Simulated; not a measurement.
Results of a calculation; reference values are marked as such.
The erbium ion Er2+, 66 electrons, occupied as [Xe] 4f12. Level of theory: non-relativistic Kohn-Sham, PBE, spin-polarised, spherical densities, point nucleus; open shells are filled with parallel spins first (spin-orbit coupling, left out, can overturn this in heavy ions); relativity is left out, which matters for an element this heavy (a radial shooting solver on a logarithmic mesh with Libxc functionals).

Normalised radial functions P(r) = r R(r), r in bohr:

r,5s down,5p up,5p down
0.002983,0.0778,0.0045,0.0045
0.003947,0.0959,0.0077,0.0076
0.005223,0.1153,0.0129,0.0128
0.00691,0.1338,0.0213,0.0211
0.009143,0.1472,0.0345,0.0341
0.0121,0.1495,0.0545,0.0539
0.01601,0.1319,0.0830,0.0822
0.02118,0.0854,0.1207,0.1194
0.02802,0.0050,0.1639,0.1622
0.03708,-0.1016,0.2019,0.1999
0.04906,-0.2041,0.2132,0.2110
0.06491,-0.2457,0.1679,0.1662
0.08589,-0.1643,0.0444,0.0440
0.1136,0.0501,-0.1380,-0.1366
0.1504,0.2890,-0.2889,-0.2859
0.1989,0.3395,-0.2701,-0.2673
0.2632,0.0639,-0.0147,-0.0145
0.3483,-0.3663,0.3329,0.3295
0.4608,-0.5178,0.4590,0.4548
0.6097,-0.1371,0.1699,0.1697
0.8068,0.5213,-0.3769,-0.3712
1.067,0.9632,-0.8210,-0.8136
1.412,0.9430,-0.9200,-0.9177
1.869,0.6075,-0.7026,-0.7065
2.473,0.2622,-0.3807,-0.3865
3.272,0.0725,-0.1427,-0.1466
4.329,0.0114,-0.0336,-0.0351

5s down: eigenvalue -57.236 eV, 4 radial nodes at r = 0.0284, 0.107, 0.275, 0.648 bohr, <r> = 1.36 bohr, 90 % of the charge inside 1.97 bohr. 5p up: eigenvalue -39.213 eV, 3 radial nodes at r = 0.0924, 0.266, 0.669 bohr, <r> = 1.53 bohr, 90 % of the charge inside 2.25 bohr. 5p down: eigenvalue -38.686 eV, 3 radial nodes at r = 0.0924, 0.266, 0.670 bohr, <r> = 1.54 bohr, 90 % of the charge inside 2.27 bohr.

Time and hardware: the calculation behind this needed 0.28 s on one thread (processor not recorded).
